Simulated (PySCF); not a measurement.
Species: Ni(PH3)(CO)3, C3H3NiO3P (singlet state).
Structure used (PBE0-D3(BJ)/def2-SVP), in Å, numbered top down from 1:
```
atom  x, y, z in Å
Ni1   -0.0107   -0.0057   -0.6112
P2     0.0207   -0.0127    1.5898
H3     0.6467    1.0433    2.3078
H4     0.6430   -1.0723    2.3061
H5    -1.1880   -0.0103    2.3391
C6     1.6963   -0.0154   -1.1461
O7     2.7802   -0.0233   -1.5048
C8    -0.8494    1.4885   -1.1296
O9    -1.3712    2.4394   -1.4859
C10   -0.8682   -1.4874   -1.1356
O11   -1.4013   -2.4296   -1.4988
```

Theory: PySCF, PBE0-D3(BJ)/def2-SVP geometry optimisation, gas phase.

(1) Which atoms are bound to Ni1, and at what distances?

(2) List the angles at Ni1.

(3) What is the shape at Ni1?

(4) What are the other bond lengths?

(5) Give some angles away from the centre.

Answers

(1) 4 atoms: C6 1.789 Å, C8 1.790 Å, C10 1.791 Å, P2 2.201 Å. The nearest atom not counted as bound is O7, at 2.93 Å (others tie with it).

(2) 
```json
{"angle": "C8–Ni1–C10", "degrees": "112.4", "distance of the outer atoms (Å)": "2.98"}
{"angle": "C6–Ni1–C8", "degrees": "111.4", "distance of the outer atoms (Å)": "2.96"}
{"angle": "C6–Ni1–C10", "degrees": "111.4", "distance of the outer atoms (Å)": "2.96"}
{"angle": "P2–Ni1–C8", "degrees": "107.4", "distance of the outer atoms (Å)": "3.23"}
{"angle": "P2–Ni1–C10", "degrees": "107.3", "distance of the outer atoms (Å)": "3.22"}
{"angle": "P2–Ni1–C6", "degrees": "106.6", "distance of the outer atoms (Å)": "3.21"}
```

(3) Tetrahedral: angles from 106.6° to 112.4°; τ4 = (360° − α − β)/141° = 0.97 with α and β the two widest (0 for a square, 1 for a tetrahedron).

(4) P2–H3, P2–H4, P2–H5 1.422 Å; C6–O7, C8–O9, C10–O11 1.142 Å.

(5) Ni1–C6–O7 179.1°, Ni1–C10–O11 178.4°.

Charge 0, singlet. No frequency check.

The PBE0-D3(BJ)/def2-SVP geometry optimisation behind this (11 atoms in its input) took 1.7 min (wall time) on one thread of Arm Neoverse V2, with a peak memory of 0.56 GiB. The host was shared, so the time is rough.
